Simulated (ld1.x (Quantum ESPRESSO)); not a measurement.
## osmium: TM pseudisation with PBE, fully relativistic reference atom.

```json
{
  "Element": "osmium (Os)",
  "Generator": "ld1.x (Quantum ESPRESSO) 7.5",
  "Type": "norm-conserving Troullier–Martins (Kleinman–Bylander form)",
  "Functional": "PBE",
  "Relativity": "fully relativistic",
  "Frozen core": "[Xe] 4f14",
  "Valence charge": "8",
  "Reference configuration": "5d6 6s1.5 6p0 (charge +0.5)",
  "Partial waves": "6s (bound): rc 1.80 bohr; 6p (bound, empty): rc 3.50 bohr; 5d (bound): rc 1.75 bohr",
  "Local potential": "the d channel",
  "Core correction": "a·sin(br)/r model core inside 1.25 bohr"
}
```

Open shells are filled in proportion to 2j + 1 (rel_dist='average').

All-electron outer shells of the reference configuration (PBE, scalar-relativistic, ld1.x):

| shell | level (eV) | outermost node (bohr) | outermost maximum (bohr) |
| --- | --- | --- | --- |
| 5p | -54.73 | 0.55 | 1.03 |
| 5d | -10.07 | 0.60 | 1.36 |
| 6s | -9.55 | 1.20 | 2.45 |
| 6p | -4.05 | 1.43 | 3.30 |

Calculated quality:

```json
{
  "Cutoffs needed": "35 Ry and 70 Ry (the cutoffs (Ry, on a coarse ladder) from which the occupation-weighted sum of valence levels, in a spherical-Bessel basis at the reference potential, stays within 10 and 1 mRy of its value at 400 Ry)",
  "Ghost test": "ghost states, extra bound levels that the all-electron valence spectrum of the same l lacks: s at -44.3 eV, p3/2 at -15.4 eV, p1/2 at -5.6 eV; a true bound ghost makes a file unfit for plane-wave use (spherical-Bessel basis up to 400 Ry, 20 bohr box)",
  "Configuration tests": "1 of 7 tests not solved or not reliable; not counted: 5d6 6s0 6p1 (solver errors, printed error +377 meV)"
}
```

Note: ghost states, extra bound levels that the all-electron valence spectrum of the same l lacks: s at -44.3 eV, p3/2 at -15.4 eV, p1/2 at -5.6 eV. A true bound ghost makes a file unfit for plane-wave use. The potential misses its own reference levels by up to 0.7 eV.

Generation and tests took about 3.3 s on one core of a shared server CPU.
